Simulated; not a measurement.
`OCO[SiH3]`. The species carries charge 0 and has multiplicity 1.

```xyz
10

O     0.544   -0.030   -2.243
C     0.507    0.378   -0.924
O    -0.288   -0.501   -0.168
Si   -0.469   -0.414    1.465
H    -0.352   -0.010   -2.590
H     0.104    1.398   -0.825
H     1.544    0.361   -0.571
H    -1.368   -1.526    1.844
H     0.846   -0.547    2.149
H    -1.069    0.891    1.864
```

What are the harmonic wavenumbers in cm⁻¹ at PBE0-D4/def2-TZVP (finite differences of forces, unscaled)? (An estimate is asked.)

The program gave: 7i, 120, 172, 331, 468, 716, 720, 853, 940, 955, 975, 1063, 1128, 1155, 1270, 1395, 1454, 1530, 2205, 2212, 2262, 2976, 3063, 3849.

Wall times of runs on this molecule (10 atoms): PBE0-D4/def2-TZVP relaxation, 27 s; PBE0-D4/def2-TZVP vibrational analysis, 2.4 min. They ran on 2 threads of Arm Neoverse V1. The hosts were shared, and the program was a development build.
